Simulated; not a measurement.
Reactions of CH$_{9}$NOSi$_{2}$, SMILES `N[SiH2][SiH2]CO`.

Calculated with an electronic-structure code (gas phase, PBE0-D4/def2-TZVP geometries, no zero-point term in ΔE). CCSD(T)/CBS is the MP2 limit (def2-TZVPP, def2-QZVPP) plus CCSD(T) − MP2 in def2-TZVPP, frozen cores. This one scheme is used for every species. For Ge, Se outer-core shells are correlated without core-valence functions, which leaves a few kJ/mol of doubt a bond. Scalar relativity is left out up to krypton. One conformer a species, not always the lowest.

(1) Order these by ΔE at CCSD(T)/CBS, lowest first. (An estimate is asked.)
A. `N[SiH2][SiH2]CO` → `N[SiH2]CO` + `[SiH2]`
B. `N[SiH2][SiH2]CO` + `C#COC=O` → `N[SiH2]OC=O` + `C#C[SiH2]CO`
C. `N[SiH2][SiH2]CO` + `N[SiH2]F` → `N[SiH2][SiH2]F` + `N[SiH2]CO`
D. `N[SiH2][SiH2]CO` → `NC([SiH3])[SiH2]O`
E. `N[SiH2][SiH2]CO` + `[SH][GeH3]` → `OC[SiH2]S` + `N[SiH2][GeH3]`
F. `N[SiH2][SiH2]CO` + HCl → `N[SiH2][SiH2]Cl` + CH₃OH
G. `N[SiH2][SiH2]CO` + `FB[SiH2]Cl` → `N[SiH2][SiH3]` + `OCB(F)[SiH2]Cl`
H. `N[SiH2][SiH2]CO` + `N=C[SiH2][SeH]` → `N=C[SiH2][SiH2]N` + `OC[SiH2][SeH]`

Largest T1 diagnostic: 0.016, for `C#COC=O`.

Answers

(1) B (-66.6 kcal/mol), F (-27.9 kcal/mol), D (-17.3 kcal/mol), E (-10.3 kcal/mol), G (-7.8 kcal/mol), H (-3.4 kcal/mol), C (+6.1 kcal/mol), A (+52.0 kcal/mol).

Wall times of runs on species here (2 to 14 atoms): PBE0-D4/def2-TZVPP single point (21 runs), 0.2 to 7.5 s each; PBE0-D4/def2-TZVP vibrational analysis (14 runs), 0.9 s to 4.2 min each. They ran on 2 to 4 threads of various AMD EPYC, Arm Neoverse and Intel Xeon processors (where recorded). Some hosts were shared, and the program was a development build.
